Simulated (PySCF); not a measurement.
Isomers of C2H11PSSi2, mass 153.986 u with the commonest isotopes. Method used: CAM-B3LYP/def2-SVPD in PySCF (dipole) on a GFN2-xTB geometry, gas phase. One conformer each, none proved a minimum here; rigid rotors.

Task: Order these by radius of gyration √(Σ m r²/M), largest first.
A. `[CH3:1][C@@H:2]([SiH3:3])[S:4][SiH2:5][PH2:6]` with C1–C2–S4–Si5 72°, C2–S4–Si5–P6 27°, S4–Si5–P6–H 164° and 71°
B. `[CH3:1][S:2][Si@:3]([CH3:4])([SiH3:5])[PH2:6]` with C1–S2–Si3–C4 -154°, S2–Si3–P6–H -174° and 94°
C. `[CH3:1][Si@H:2]([PH2:3])[CH2:4][S:5][SiH3:6]` with C1–Si2–P3–H 167° and 74°, C1–Si2–C4–S5 -45°, Si2–C4–S5–Si6 -76°
D. `[CH3:1][CH2:2][S:3][SiH2:4][PH:5][SiH3:6]` with C1–C2–S3–Si4 -77°, C2–S3–Si4–P5 -174°, S3–Si4–P5–Si6 -46°

Result: C (2.401 Å), D (2.375 Å), A (2.239 Å), B (2.105 Å).

Task: Order these by rotational constant B, smallest first.
A. `[CH3:1][CH2:2][S:3][SiH2:4][PH:5][SiH3:6]` with C1–C2–S3–Si4 -77°, C2–S3–Si4–P5 -174°, S3–Si4–P5–Si6 -46°
B. `[CH3:1][Si@H:2]([PH2:3])[CH2:4][S:5][SiH3:6]` with C1–Si2–P3–H 167° and 74°, C1–Si2–C4–S5 -45°, Si2–C4–S5–Si6 -76°
C. `[CH3:1][S:2][Si@:3]([CH3:4])([SiH3:5])[PH2:6]` with C1–S2–Si3–C4 -154°, S2–Si3–P6–H -174° and 94°
D. `[CH3:1][C@@H:2]([SiH3:3])[S:4][SiH2:5][PH2:6]` with C1–C2–S4–Si5 72°, C2–S4–Si5–P6 27°, S4–Si5–P6–H 164° and 71°

Result: B (644.1 MHz), A (683.4 MHz), D (812.7 MHz), C (1139 MHz).

Task: Order these by out-of-plane moment Σ m c² = (Ia + Ib − Ic)/2, largest first.
A. `[CH3:1][C@@H:2]([SiH3:3])[S:4][SiH2:5][PH2:6]` with C1–C2–S4–Si5 72°, C2–S4–Si5–P6 27°, S4–Si5–P6–H 164° and 71°
B. `[CH3:1][Si@H:2]([PH2:3])[CH2:4][S:5][SiH3:6]` with C1–Si2–P3–H 167° and 74°, C1–Si2–C4–S5 -45°, Si2–C4–S5–Si6 -76°
C. `[CH3:1][S:2][Si@:3]([CH3:4])([SiH3:5])[PH2:6]` with C1–S2–Si3–C4 -154°, S2–Si3–P6–H -174° and 94°
D. `[CH3:1][CH2:2][S:3][SiH2:4][PH:5][SiH3:6]` with C1–C2–S3–Si4 -77°, C2–S3–Si4–P5 -174°, S3–Si4–P5–Si6 -46°

Result: C (145.19 u·Å²), B (77.01 u·Å²), A (67.82 u·Å²), D (50.72 u·Å²).

```tsv
SMILES	point group	Ia (u·Å²)	Ib (u·Å²)	Ic (u·Å²)	κ	μa (D)	μb (D)	μc (D)
C[C@@H]([SiH3])S[SiH2]P	C1	217.76	621.88	704.00	-0.88	0.67	1.07	0.08
C[Si@H](P)CS[SiH3]	C1	180.38	784.62	810.99	-0.98	0.12	0.48	1.29
CCS[SiH2]P[SiH3]	C1	179.80	739.50	817.87	-0.94	1.28	0.11	0.31
CS[Si@](C)([SiH3])P	C1	383.78	443.57	536.98	0.06	0.80	0.59	0.73
```

Timing: 4 timed runs behind this (TDDFT CAM-B3LYP/def2-SVPD; inputs of 17 atoms) took 77 s to 1.7 min of wall time each, on one thread of Arm Neoverse N1 or Arm Neoverse V1. The hosts were shared with other jobs, which can slow a run.
